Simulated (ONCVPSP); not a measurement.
## Plane-wave convergence, ONCV potential for Bk (Z = 97)

ONCVPSP 4.0.1 input, shortened (lines: element, Z, core and valence counts, functional; n l f; lmax; l rc ep ncon nbas qcut; lloc lpopt rc5 dvloc0; l nproj debl; icmod fcfact rcfact), BLYP, scalar-relativistic:

```
  Bk 97.00   13    4  -106131      upf
    1    0    2.00
    2    0    2.00
    2    1    6.00
    3    0    2.00
    3    1    6.00
    3    2   10.00
    4    0    2.00
    4    1    6.00
    4    2   10.00
    4    3   14.00
    5    0    2.00
    5    1    6.00
    5    2   10.00
    5    3    9.00
    6    0    2.00
    6    1    6.00
    7    0    2.00
    3
    0    2.25    0.00    3    7    6.80
    1    2.55    0.00    4    8    6.70
    2    2.70    0.29    4    8    4.00
    3    1.20    0.00    4    8   14.20
    4    5    1.05    0.00
    0    2    1.70
    1    2    2.30
    2    1    1.10
    3    1    3.30
    2    0.75    0.80
```

In the d channel the program set the typed energies aside and used 0.050 Ha.

Task: For each optimised wave give the share of its norm inside rc, the residual kinetic energy above qcut (Ha) and the cutoffs (Ha) for errors of 10, 1, 0.1 and 0.01 mHa per electron.

Result:

| wave | norm inside rc | residual KE | 10 mHa | 1 mHa | 0.1 mHa | 0.01 mHa |
| --- | --- | --- | --- | --- | --- | --- |
| 6s | 0.970 | 4.3e-08 | 10.8 | 14.1 | 16.8 | 18.9 |
| 7s | 0.074 | 1.4e-08 | 8.0 | 12.3 | 15.4 | 18.1 |
| 6p | 0.918 | 8.6e-09 | 4.4 | 10.4 | 13.7 | 16.2 |
| p projector 2 | 0.212 | 3.2e-08 | 5.4 | 12.8 | 15.8 | 18.1 |
| d projector 1 | 0.065 | 2.2e-06 | 2.5 | 4.4 | 6.0 | 7.2 |
| 5f | 0.568 | 1.4e-06 | 60.3 | 73.3 | 83.9 | 92.1 |

The occupied waves need 73 Ha and 84 Ha for 1 and 0.1 mHa. Note: ghosts flagged at negative energy: s at -306.6 eV, p at -69.7 eV, d at -17.4 eV; no localised positive-energy state flagged. A true bound ghost makes a file unfit for plane-wave use. 2 of 4 tests not solved or not reliable.

Timing: the ONCVPSP run behind this took 7 s on one thread (processor not recorded).
